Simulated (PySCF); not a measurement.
CH8BNO2Si, SMILES C[SiH2]NB(O)O. Atoms are numbered in the order given.

```xyz
14

Si    -1.1740     0.9031     0.2294
C     -2.4790    -0.4389     0.1762
N      0.4055     0.3158     0.6934
B      1.3451    -0.3578    -0.1728
O      2.4573    -1.0076     0.2955
O      1.1669    -0.4008    -1.5305
H     -1.5709     1.9812     1.1844
H     -1.0442     1.4917    -1.1447
H     -2.6196    -0.8988     1.1676
H     -2.1805    -1.2352    -0.5250
H     -3.4516    -0.0396    -0.1553
H      0.6351     0.3693     1.6821
H      2.5126    -1.0235     1.2556
H      0.4720     0.1902    -1.8431
```

Coordinates come from a r2SCAN-D4/def2-SVP optimisation. The structure was generated by enumeration, and PubChem lists no compound with its InChIKey, so it may never have been made. The values are those of a single conformer.

Level of theory: PBE/def2-TZVP run with PySCF.

Atomic charges (e):

```json
[
 {"atom": "Si1", "meta-Löwdin": "0.71", "IAO": "0.87"},
 {"atom": "C2", "meta-Löwdin": "-0.61", "IAO": "-0.75"},
 {"atom": "N3", "meta-Löwdin": "-0.60", "IAO": "-0.73"},
 {"atom": "B4", "meta-Löwdin": "0.42", "IAO": "0.49"},
 {"atom": "O5", "meta-Löwdin": "-0.51", "IAO": "-0.55"},
 {"atom": "O6", "meta-Löwdin": "-0.51", "IAO": "-0.55"},
 {"atom": "H7", "meta-Löwdin": "-0.10", "IAO": "-0.12"},
 {"atom": "H8", "meta-Löwdin": "-0.12", "IAO": "-0.15"},
 {"atom": "H9", "meta-Löwdin": "0.13", "IAO": "0.16"},
 {"atom": "H10", "meta-Löwdin": "0.14", "IAO": "0.16"},
 {"atom": "H11", "meta-Löwdin": "0.14", "IAO": "0.16"},
 {"atom": "H12", "meta-Löwdin": "0.23", "IAO": "0.27"},
 {"atom": "H13", "meta-Löwdin": "0.34", "IAO": "0.36"},
 {"atom": "H14", "meta-Löwdin": "0.34", "IAO": "0.36"}
]
```

Computed Mayer and Wiberg (Löwdin basis) orders of the bonds:
```json
[
 {"bond": "Si1–C2", "Mayer": "1.00", "Wiberg": "1.25"},
 {"bond": "Si1–N3", "Mayer": "1.09", "Wiberg": "1.30"},
 {"bond": "N3–B4", "Mayer": "1.18", "Wiberg": "1.59"},
 {"bond": "B4–O5", "Mayer": "1.33", "Wiberg": "1.96"},
 {"bond": "B4–O6", "Mayer": "1.31", "Wiberg": "1.96"},
 {"bond": "Si1–H7", "Mayer": "0.95", "Wiberg": "0.92"},
 {"bond": "Si1–H8", "Mayer": "0.93", "Wiberg": "0.89"},
 {"bond": "C2–H9", "Mayer": "0.94", "Wiberg": "0.90"},
 {"bond": "C2–H10", "Mayer": "0.94", "Wiberg": "0.90"},
 {"bond": "C2–H11", "Mayer": "0.94", "Wiberg": "0.90"},
 {"bond": "N3–H12", "Mayer": "0.90", "Wiberg": "0.84"},
 {"bond": "O5–H13", "Mayer": "0.89", "Wiberg": "0.96"},
 {"bond": "O6–H14", "Mayer": "0.87", "Wiberg": "0.94"}
]
```
